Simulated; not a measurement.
Values are calculated unless marked as measured or tabulated.
All-electron atom: Zn in [Ar] 3d9 4s2 4f1 (not the ground configuration).

Level of theory: scalar-relativistic Kohn-Sham, LDA (Slater exchange, Perdew-Zunger correlation), spin-polarised, spherical densities, finite nucleus; open shells are filled with parallel spins first; Fermi nuclear charge, rms radius 3.9283 fm (a radial shooting solver on a logarithmic mesh with Libxc functionals).

Energy parts (hartree):
total: -1792.68249
kinetic: 1820.54386
electron-nucleus: -4307.27152
Hartree: 762.26071
exchange-correlation: -68.21554

Orbitals (lengths in bohr, moments of r in powers of bohr; r(max) is where P^2 peaks):
| orbital | occ. | eigenvalue (hartree) | <r> | r(max) |
|---|---|---|---|---|
| 1s up | 1 | -349.9566 | 0.05038 | 0.03296 |
| 1s down | 1 | -349.9562 | 0.05038 | 0.03296 |
| 2s up | 1 | -43.10033 | 0.2267 | 0.1896 |
| 2s down | 1 | -43.07483 | 0.2266 | 0.1896 |
| 2p up | 3 | -37.48315 | 0.1985 | 0.1521 |
| 2p down | 3 | -37.46352 | 0.1984 | 0.1521 |
| 3s up | 1 | -5.31360 | 0.6786 | 0.5875 |
| 3s down | 1 | -5.27064 | 0.6793 | 0.5877 |
| 3p up | 3 | -3.63999 | 0.7074 | 0.5902 |
| 3p down | 3 | -3.59813 | 0.7086 | 0.5906 |
| 3d up | 5 | -0.93327 | 0.8395 | 0.5561 |
| 3d down | 4 | -0.89451 | 0.8479 | 0.5575 |
| 4s up | 1 | -0.53485 | 2.256 | 1.893 |
| 4s down | 1 | -0.52791 | 2.272 | 1.906 |
| 4f up | 1 | -0.01710 | 17.10 | 15.97 |
| 4f down | 0 | -0.01156 | 18.35 | 17.00 |

The highest occupied level is 4f up at -0.465 eV. The electron density at the nucleus is 2.522e+04 e/bohr^3 (large components only). The spin density at the nucleus is -0.0268 e/bohr^3 (1s -0.0388, 2s -0.7495, 3s 0.4700, 4s 0.2915). Spin moment in Bohr magnetons: 2.

Time and hardware: the run behind this took 0.13 s on one thread (processor not recorded).
